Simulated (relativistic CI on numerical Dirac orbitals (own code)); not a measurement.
**One change at a time: Og⁵⁰⁺**

Base calculation: Dirac-Coulomb-Breit CI, orbitals from a KLI potential per configuration, QED by a radiative potential, unscaled Slater integrals.

Configurations in the expansion (outside the closed core [Kr] 4d10 4f14): 5s²5p⁶, 5s²5p⁵5d, 5s²5p⁵5f, 5s5p⁶5d, 5s²5p⁵5g, 5s5p⁶5f, 5s²5p⁵6s, 5s5p⁶5g, 5p⁶5d², 5p⁵5d³, 5p⁵5d²5f, 5p⁵5d²5g, 5p⁵5d²6s. Double excitations out of closed p, d and f shells are left out; levels of such configurations are missing from the list, as are those of other unlisted configurations, and high levels can miss mixing partners.

Variants: (1) P86 correlation estimate; (2) QED terms removed; (3) only the first 3 configurations. Shifts of the energy above 5s²5p⁶ ¹S0, in eV, for the lowest level and the first level of each name with at least 55 % of one term (blank where a level changes its place among those of its configuration and J or its character, or is not in the variant):

```
        Level     Base    Δ(1)    Δ(2)    Δ(3)
   5s²5p⁶ ¹S0    0.000   0.000   0.000   0.000
5s²5p⁵5d ³P°0  181.043  +0.204  +0.742  -0.016
5s²5p⁵5d ³P°1  187.019  +0.204  +0.740  -0.018
5s²5p⁵5d ³F°4  243.170  +0.204  +0.652  +0.234
5s²5p⁵5d ³D°3  250.751  +0.204  +0.651  +0.002
5s²5p⁵5d ¹P°1  269.350  +0.204  +0.653  +0.056
 5s²5p⁵5f ³D1  481.937  +0.338  +0.813  +0.930
 5s²5p⁵5f ³D2  487.530  +0.338  +0.805  +0.514
 5s²5p⁵5f ³G4  487.774  +0.338  +0.804  +0.103
 5s²5p⁵5f ³G5  501.552  +0.338  +0.751  +0.145
 5s²5p⁵5f ³F4  508.194  +0.338  +0.750  +0.019
 5s²5p⁵5f ¹D2  511.492  +0.338  +0.756  +0.187
5s²5p⁵5d ³F°2  563.903  +0.206  +0.860  +0.502
5s²5p⁵6s ³P°2  603.722  +1.291  -0.642
```

At this charge energies of transitions that change n are usually good to better than 1 %, and those within a shell (Δn = 0) to a few per cent.

Ionisation energy from the two ground configurations alone: base 2270.14 eV; P86 correlation estimate 2272.02 eV; QED terms removed 2270.75 eV.

LS names give the leading component of a level, which can be under half, so a name can repeat, a term be missing and a line seem to break the LS rules.

Time and hardware: 4 timed runs behind this needed 0.16 to 0.98 s of wall time each, on one thread of Intel Xeon 6975P-C (Granite Rapids). The hosts were shared with other jobs, which can slow a run.
